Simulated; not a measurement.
Consider the substitution at a C–F bond: `FCOB[SiH3]` + H₂S → `[SiH3]BOCS` + H–F.

Isolated molecules relaxed with PBE0-D4/def2-TZVP; ΔE leaves out vibrations. CCSD(T)/CBS adds triple-zeta CCSD(T) − MP2 to the extrapolated MP2 energy (def2 sets, frozen cores). This one scheme is used for every species. DFT in def2-TZVPP. B3LYP here is the variant with VWN-RPA as its local correlation; programs differ in this. One conformer a species, not always the lowest.

(1) Is it downhill or uphill in electronic energy at CCSD(T)/CBS, and by how much? (An estimate is asked.)

(2) What do these levels give: B3LYP-D4, ωB97X-V, PBE, r2SCAN, PBE0, B3LYP, HF/def2-TZVPP, MP2/def2-TZVPP, CCSD/def2-TZVPP, HF/def2-QZVPP, MP2/def2-QZVPP, CCSD/CBS(def2)? (An estimate is asked.)

Largest T1 diagnostic among the species: 0.014.

## Answers

(1) The calculation gave: Downhill: ΔE = -21.7 kJ/mol.

(2) The program gave: B3LYP-D4 -11.4, ωB97X-V -6.7, PBE -14.2, r2SCAN -8.4, PBE0 -13.5, B3LYP -6.8, HF/def2-TZVPP 7.4, MP2/def2-TZVPP -25.9, CCSD/def2-TZVPP -12.1, HF/def2-QZVPP 7.0, MP2/def2-QZVPP -29.7, CCSD/CBS(def2) -18.3 kJ/mol.

The D4 term adds −4.6 kJ/mol with B3LYP and −2.6 kJ/mol with PBE0; it sums over pairs of atoms, weighted by their polarisabilities, and B3LYP, whose exchange is more repulsive, gets the larger term. In def2-TZVPP, CCSD(T) changes the Hartree–Fock value by −22.9 kJ/mol (the triples alone add −3.4 kJ/mol) and MP2 changes it by −33.3 kJ/mol.

Wall-clock times of runs on species here (2 to 12 atoms): PBE0-D4/def2-TZVPP single point (4 runs), 0.15 to 3.8 s each; CCSD(T)/def2-TZVPP single point (4 runs), 0.25 s to 3.6 min each. They ran on 2 to 4 threads of Arm Neoverse V1 or virtual AMD Turin (where recorded). Some hosts were shared with other jobs. The program was a development build.
